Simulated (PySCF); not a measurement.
Computed properties of GaH₄NO, SMILES [NH2][GaH][OH]

Ga(H)(OH)(NH2) (GaH4NO), SMILES [NH2][GaH][OH]. Geometry optimised at ωB97X-D3(BJ)/def2-TZVP. The values are those of a single conformer. All values are computed for the isolated molecule unless a solvent is named; none is compared with measurement here.

**Structure.** The optimised structure has Cs symmetry. All 15 harmonic modes at ωB97X-D3(BJ)/def2-TZVP (PySCF) are real, so it is a minimum. With heavy atoms numbered as in [GaH:1]([OH:3])[NH2:5], the shortest bond between them is Ga1–O3 at 1.791 Å and the longest Ga1–N5 at 1.815 Å.

**Vibrations.** The strongest infrared lines (harmonic, unscaled, degenerate partners summed) lie at 214 cm⁻¹ (202 km/mol, H 78 %, N 21 %), 720 cm⁻¹ (124 km/mol, N 47 %, Ga 23 %, O 17 %, H 14 %), 321 cm⁻¹ (115 km/mol, H 93 %). The softest mode is at 192 cm⁻¹ and the zero-point energy is 28.8 kcal/mol.

**Electronic structure.** B3LYP/def2-TZVPD (PySCF) places the frontier levels at -7.24 and -0.69 eV, a gap of 6.55 eV, and gives a dipole moment of 2.24 D and a mean polarisability of 43.5 bohr³.

**Excitations.** TDA-CAM-B3LYP/def2-SVPD (PySCF) has S1 at 6.08 eV (204 nm, f = 0.033, weak); the most intense of the 10 singlets computed lies at 7.98 eV (f = 0.11). T1 (TDA) is at 5.57 eV, 0.51 eV under S1. No vertical singlet excitation falls in the visible range (under 3.1 eV).

**NMR.** GIAO shifts at B3LYP/pcSseg-1 (PySCF) (non-relativistic, atoms alike by connectivity averaged): ¹H from 1.5 to 5.2 ppm against TMS.
